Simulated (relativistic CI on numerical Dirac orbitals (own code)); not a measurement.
## Bh97+: what numerical and physical settings do to a radial Dirac CI calculation

Reference input:

```
atom Bh  Z=107  charge=97  electrons=10
nucleus A=270  rms_radius_fm=5.9733
hamiltonian dirac-coulomb  breit=on  qed=on  c_scale=1
orbitals kli  potential=per-configuration
slater_scale 1
correlation none
mixing on
grid step=0.0125 r_max=2
scf mixing=0.4 start=green max_iterations=150 tolerance=2e-08 node_fill=0.05
configurations
  [He] 2s2 2p6
  [He] 2s2 2p5 3s
  [He] 2s2 2p5 3p
  [He] 2s2 2p5 3d
  [He] 2s 2p6 3s
end
```

Computed lowest total energy -26118.27976 Ha, first excitation 136506330.6 cm⁻¹, 40 SCF steps. Runs with settings changed; * marks those that are bad on purpose (the QED terms keep the true α when c is scaled):

| Changed | Outcome | Lowest level | ΔE (Ha) | First excitation (cm⁻¹) | SCF steps | Message |
| --- | --- | --- | --- | --- | --- | --- |
| nuclear radius 7.7653 fm | converged | 2s²2p⁶ ¹S0 | 31.9 | 136675571.1 | 40 |  |
| speed of light × 0.8 | converged | 2s²2p⁶ ¹S0 | -5360 | 109460564.4 | 40 |  |
| Slater scale 1.2, SCF mixing 0.1, start potential previous | converged | 2s²2p⁶ ¹S0 | 0.000108 | 136500286.4 | 39 |  |
| speed of light × 0.8, Slater scale 1.2 | converged | 2s²2p⁶ ¹S0 | -5360 | 109382758.3 | 40 |  |
| SCF tolerance 0.05 * | converged | 2s²2p⁶ ¹S0 | -0.0546 | 136502529.0 | 15 |  |
| end of the grid at 0.5 bohr * | not converged |  |  |  | 16 | orbital 3s not found |
